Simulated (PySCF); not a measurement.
## Finite-field polarisability of S⁻ (sulfur, charge -1)

[Ne] 3s2 3p5, 2P determinant. All numbers are calculated (PySCF 2.14, the non-relativistic Hamiltonian (point nucleus), in aug-cc-pwCVDZ (6s5p3d, 36 functions)). Frozen: [Ne]. Energy changes in a uniform field (μhartree):

```json
{"axis": "x", "F (au)": "0.0028", "HF": "-99.544", "MP2": "-102.732", "CCSD": "-103.922", "CCSD(T)": "-104.755"}
{"axis": "x", "F (au)": "0.0056", "HF": "-398.313", "MP2": "-411.100", "CCSD": "-415.883", "CCSD(T)": "-419.220"}
{"axis": "y", "F (au)": "0.0023", "HF": "-96.186", "MP2": "-102.641", "CCSD": "-104.263", "CCSD(T)": "-106.240"}
{"axis": "y", "F (au)": "0.0046", "HF": "-384.937", "MP2": "-410.752", "CCSD": "-417.272", "CCSD(T)": "-425.181"}
```

By symmetry the remaining axis equals y.

**Question.** Derive α along x at CCSD(T) from the two fields.

**Answer.** With ΔE = −αF²/2 − γF⁴/24, α = −(16 ΔE(F) − ΔE(2F))/(6F²) = 26.72 bohr³.

**Question.** And the mean polarisability at each level?

**Answer.** The components xx, yy, zz at CCSD(T) are 26.72, 40.16, 40.16, the third axis being equal by symmetry to one of the two computed. Means: HF 32.70, MP2 34.60, CCSD 35.11, CCSD(T) 35.68 bohr³.

The polarisability of an anion needs two sets of diffuse s and p functions; this basis lacks them, so these values show the method and not the converged property.

A double-zeta set is small for polarisabilities.
